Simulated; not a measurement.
Reactions of C₃H₈BClO, SMILES `CCOB(C)Cl`.

Gas-phase electronic energies from the program, PBE0-D4/def2-TZVP geometries. CCSD(T)/CBS adds triple-zeta CCSD(T) − MP2 to the extrapolated MP2 energy (def2 sets, frozen cores). This one scheme is used for every species, atoms too. Functionals use def2-TZVPP. B3LYP here is the variant with VWN-RPA as its local correlation; programs differ in this. Open shells (•) are unrestricted, without spin–orbit coupling. Spin–orbit coupling would lower the free atoms: a little for B, C, Cl, O. For Br, Ga, Se outer-core shells are correlated without core-valence functions, so the limit isn't a true one: a few kJ/mol of doubt a bond, and 10 to 20 or more in all where bonds break to atoms. Scalar relativity is left out up to krypton. Each species was taken in one conformer, which may not be the lowest.

```tsv
reaction	B3LYP-D4 (eV)	CCSD/CBS(def2) (eV)	B2PLYP (eV)	CCSD(T)/CBS(def2) (eV)
`CCOB(C)Cl` → B• + 3 C• + Cl• + 8 H• + O•	58.10	57.24	57.57	58.01
`CCOB(C)Cl` + NH₃ → `CB(N)Cl` + ethanol	0.21	0.20	0.18	0.22
`CCOB(C)Cl` + HBr → `CB(Cl)Br` + ethanol	0.78	0.72	0.74	0.71
`CCOB(C)Cl` + `[F][GaH][SeH]` → `C[Se][GaH][F]` + `CCOBCl`	0.61	0.63	0.59	0.62
`CCOB(C)Cl` → `CBCl` + acetaldehyde	2.30	2.40	2.24	2.41
`CCOB(C)Cl` + H–F → `CCOB(F)Cl` + CH₄	-1.40	-1.31	-1.42	-1.28
`CCOB(C)Cl` + H–F → `CCOB(C)F` + HCl	-0.58	-0.54	-0.60	-0.50
`CCOB(C)Cl` → `C[B]Cl`• + `CC[O]`•	5.95	6.18	6.04	6.30
```

Largest T1 diagnostic: 0.018, for `CC[O]`•.

Wall-clock times of runs on species here (2 to 14 atoms): PBE0-D4/def2-TZVPP single point (18 runs), 0.15 to 12 s each on 2 to 4 threads, plus one NVIDIA H100 GPU for 2 of the runs; PBE0-D4/def2-TZVP vibrational analysis (16 runs), 1.2 s to 3.1 min each on 2 to 4 threads. They ran on various AMD EPYC, Arm Neoverse and Intel Xeon processors (where recorded). Some hosts and some GPUs were shared, so the times are rough. The program was a development build.
